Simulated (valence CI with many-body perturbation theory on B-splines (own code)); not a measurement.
Ds³⁷⁺: magnetic and hyperfine properties of the levels

Computed by valence CI with perturbative core correlation (CI+MBPT): five valence electrons over a frozen Dirac-Fock core [Xe] 4f14, radial functions for each j: 7 s, 7 p, 8 d, 6 f, 4 g, 1 h, with the one-electron correlation potential Σ1 (screened to all orders), the two-electron term Σ2, the three-electron term Σ3, Breit, model QED; selected single and double excitations, second order for the rest (own B-spline code, finite nucleus).

The last digits are not significant, and no measured levels were compared; by estimate large intervals hold to a few tenths of a per cent, small ones and those within an open d or f shell to about a per cent. The list stops below the first excitations out of the core. Only levels of the ground parity were solved; by the run's estimate the other parity begins above the list, which can be wrong where configurations are misplaced.

A/g_I is the dipole constant over the nuclear g factor μ/I (μ in nuclear magnetons, uniformly magnetised nucleus), B/Q the quadrupole constant per barn. Both hold the static response of the core; the bare values leave it out. Large factors of s and p1/2 electrons are usually good to 5 to 10 %; those of open d and f shells near neutrality can be off by tens of per cent, and small factors of p3/2, d and f electrons come from cancelling terms and can be off by a factor of two or in sign, in half-filled shells by more. B is blank for J = 1/2, where it vanishes, and for nearly pure S terms. Energies count from the lowest level.

Levels are named by their leading jj configuration (3d3/2^4 stands for four electrons in 3d with j = 3/2), which in mixed levels can hold well under half, so a name can repeat and another be missing. Letters in brackets count levels of one name in rising energy.

```
                      Level  E (eV)      g  A/g_I (MHz)  A/g_I bare  B/Q (MHz/b)  B/Q bare
      (5d3/2^4 5d5/2) J=5/2    0.00  1.245         7920       11600        26600     23600
(5d3/2^3 5d5/2^2) J=5/2 [a]   30.84  1.332         1950        6010         7860      6660
(5d3/2^3 5d5/2^2) J=7/2 [a]   34.42  1.176        10400       13100        33500     30700
(5d3/2^3 5d5/2^2) J=3/2 [a]   34.92  1.129        15100       18100        24700     22600
   (5d3/2^3 5d5/2^2) J=11/2   35.34  1.098        15700       18000        -6530     -7050
    (5d3/2^3 5d5/2^2) J=9/2   36.73  1.134        13300       15800        30900     28100
(5d3/2^3 5d5/2^2) J=5/2 [b]   37.81  1.125        14100       16600        -2730     -2300
    (5d3/2^3 5d5/2^2) J=1/2   39.06  1.724       -18400      -10600                       
(5d3/2^3 5d5/2^2) J=7/2 [b]   39.07  1.061        18100       20200       -37500    -34300
(5d3/2^3 5d5/2^2) J=3/2 [b]   44.67  0.809        32300       32300       -35000    -32100
(5d3/2^2 5d5/2^3) J=5/2 [a]   64.88  1.345         -370        3300         1060       985
(5d3/2^2 5d5/2^3) J=7/2 [a]   67.75  1.214         8240       11200         -449      -411
   (5d3/2^2 5d5/2^3) J=11/2   68.35  1.099        15300       17400          194       203
(5d3/2^2 5d5/2^3) J=9/2 [a]   68.73  1.148        12300       14800        -1930     -1780
(5d3/2^2 5d5/2^3) J=1/2 [a]   69.76  0.425        57100       54900                       
   (5d3/2^2 5d5/2^3) J=13/2   70.33  1.073        16900       18900        -52.0     -15.0
(5d3/2^2 5d5/2^3) J=3/2 [a]   70.55  1.163        11700       14400        -88.9      -172
(5d3/2^2 5d5/2^3) J=5/2 [b]   70.76  1.020        20000       21600        -2200     -1910
(5d3/2^2 5d5/2^3) J=9/2 [b]   72.81  1.109        14700       17000          575       542
(5d3/2^2 5d5/2^3) J=7/2 [b]   73.34  0.989        22100       23500         -805      -687
(5d3/2^2 5d5/2^3) J=5/2 [c]   73.68  1.057        17800       19700         1610      1370
(5d3/2^2 5d5/2^3) J=3/2 [b]   73.73  0.871        29000       29600         2030      1940
(5d3/2^2 5d5/2^3) J=1/2 [b]   75.62  1.744       -23100      -16200                       
(5d3/2^2 5d5/2^3) J=7/2 [c]   76.03  1.033        19400       21200          366       296
(5d3/2^2 5d5/2^3) J=9/2 [c]   78.61  1.106        14900       17100         5180      4900
(5d3/2^2 5d5/2^3) J=3/2 [c]   82.57  1.184        10200       13000        -4360     -4040
(5d3/2^2 5d5/2^3) J=5/2 [d]   84.17  1.182        10300       13100         3990      3790
  (5d3/2 5d5/2^4) J=5/2 [a]  102.59  1.264         4020        6960        -9370     -8120
  (5d3/2 5d5/2^4) J=7/2 [a]  105.60  1.187        10000       12800       -35600    -32600
  (5d3/2 5d5/2^4) J=3/2 [a]  106.25  1.030        17900       19100       -25500    -23200
     (5d3/2 5d5/2^4) J=11/2  106.55  1.079        16300       18200         6270      6840
      (5d3/2 5d5/2^4) J=9/2  108.22  1.121        13700       16000       -34500    -31500
  (5d3/2 5d5/2^4) J=5/2 [b]  109.51  1.114        14200       16400         5060      4540
  (5d3/2 5d5/2^4) J=7/2 [b]  110.46  1.028        19200       20700        40500     37100
      (5d3/2 5d5/2^4) J=1/2  111.96  1.429       -10600       -8090                       
  (5d3/2 5d5/2^4) J=3/2 [b]  117.23  0.852        31200       31900        38200     35200
```

The calculation behind this needed 5 min (wall time) on one thread of Arm Neoverse V1. The host was shared with other jobs, which can slow a run.
